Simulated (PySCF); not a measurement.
Species: C2H4BNS2.
Bonds: N1–B2, B2–S3, S3–C4, C4–C5 (double), C5–S6, B2–S6. Hydrogens: H7, H8 on N1; H9 on C4; H10 on C5.

A GFN2-xTB structure with every atom displaced at random (by about 0.01 Å) was refined with PBE0-D3(BJ)/def2-SVP geometry optimisation, gas phase in PySCF. Values at the start:

| coordinate | start |
| --- | --- |
| N1–B2 | 1.360 Å |
| N1–H7 | 1.031 Å |
| B2–S3 | 1.805 Å |
| S3–C4 | 1.797 Å |
| C4=C5 | 1.322 Å |
| C4–H9 | 1.053 Å |
| N1–B2–S3 | 122.3° |
| B2–S3–C4 | 94.4° |
| S3–B2–S6 | 113.8° |
| S3–C4–C5 | 117.1° |
| B2–S3–C4–C5 | -1° |
| S3–C4–C5–S6 | 1° |

Q: How do these coordinates change at the PBE0-D3(BJ)/def2-SVP level?

A: 
```tsv
coordinate	PBE0-D3(BJ)/def2-SVP (Å or °)	change
S3–C4	1.747	-0.050
N1–B2	1.401	+0.041
C4–H9	1.092	+0.039
C4=C5	1.344	+0.022
N1–H7	1.010	-0.021
B2–S3	1.825	+0.020
S3–B2–S6	112.1	-1.7
S3–C4–C5	118.8	+1.7
N1–B2–S3	123.9	+1.6
B2–S3–C4	95.2	+0.8
S3–C4–C5–S6	0	-1
B2–S3–C4–C5	0	+1
```

The energy falls by 15.4 kJ/mol over 9 energy and gradient evaluations, the largest force component goes from 0.0467 to 2.1e-04 Eh/bohr, and the atoms move by 0.035 Å rms after alignment. The bond that changes most is S3–C4 (ring sulfur to unsaturated ring CH carbon), which shortens by 0.050 Å. Bonds longer at the end by more than 0.005 Å: 6 of 10; shorter: 3. Rotational constants go from 3105, 2894, 1498 to 3118, 2828, 1483 MHz.

The run used 112 basis functions and 61 SCF cycles in all. Hardware: one thread, Arm Neoverse V1 (aarch64), no GPU, shared host with 32 logical CPUs at a one-minute load of 22. Cost: 52 s wall, 0.45 GiB resident at most.

Stationary, but not proved a minimum.

Shape of the structure used: `[NH2:1][B:2]1[S:3][CH:4]=[CH:5][S:6]1`: H–N1–B2–S3 180°, H–N1–B2–S3 -1°.
